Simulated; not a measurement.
All-electron atom: Np54+ in [Kr] 4d3.

Method: non-relativistic Kohn-Sham, PBE, spin-polarised, spherical densities, point nucleus; open shells are filled with parallel spins first (spin-orbit coupling, left out, can overturn this in heavy ions); relativity is left out, which matters for an element this heavy; computed with a radial shooting solver on a logarithmic mesh with Libxc functionals.

Energy parts (hartree):
| part | energy |
|---|---|
| total | -24140.7103 |
| kinetic | 24138.4565 |
| electron-nucleus | -52647.8065 |
| Hartree | 4693.1159 |
| exchange-correlation | -324.4763 |

Orbitals (lengths in bohr, moments of r in powers of bohr; r(max) is where P^2 peaks):
| orbital | occ. | eigenvalue (hartree) | <1/r> | <r^2> | r(max) |
|---|---|---|---|---|---|
| 1s up | 1 | -3881.299 | 92.44 | 0.0003531 | 0.01080 |
| 1s down | 1 | -3881.295 | 92.44 | 0.0003531 | 0.01080 |
| 2s up | 1 | -761.6636 | 21.95 | 0.005407 | 0.05838 |
| 2s down | 1 | -761.4654 | 21.95 | 0.005407 | 0.05837 |
| 2p up | 3 | -740.7392 | 21.99 | 0.003969 | 0.04517 |
| 2p down | 3 | -740.5862 | 21.99 | 0.003968 | 0.04517 |
| 3s up | 1 | -266.8141 | 8.800 | 0.03152 | 0.1565 |
| 3s down | 1 | -266.6991 | 8.806 | 0.03148 | 0.1564 |
| 3p up | 3 | -256.9579 | 8.760 | 0.02866 | 0.1465 |
| 3p down | 3 | -256.8488 | 8.763 | 0.02862 | 0.1465 |
| 3d up | 5 | -238.9127 | 8.687 | 0.02154 | 0.1139 |
| 3d down | 5 | -238.7622 | 8.687 | 0.02153 | 0.1140 |
| 4s up | 1 | -129.1794 | 4.463 | 0.1177 | 0.3217 |
| 4s down | 1 | -128.7664 | 4.456 | 0.1180 | 0.3217 |
| 4p up | 3 | -124.6534 | 4.415 | 0.1149 | 0.3160 |
| 4p down | 3 | -124.2339 | 4.408 | 0.1152 | 0.3160 |
| 4d up | 3 | -116.6269 | 4.319 | 0.1063 | 0.2982 |
| 4d down | 0 | -116.1936 | 4.316 | 0.1065 | 0.2983 |

The highest occupied level is 4d up at -3173.6 eV. Virial ratio -V/T = 2.00009. Spin moment in Bohr magnetons: 3. The density falls to 0.001 e/bohr^3 at r = 0.85 bohr. The spin density at the nucleus is -5.614 e/bohr^3 (1s -1.092, 2s -5.156, 3s -8.234, 4s 8.868).

Cost: the calculation behind this needed 0.15 s of wall time on one thread (processor not recorded).
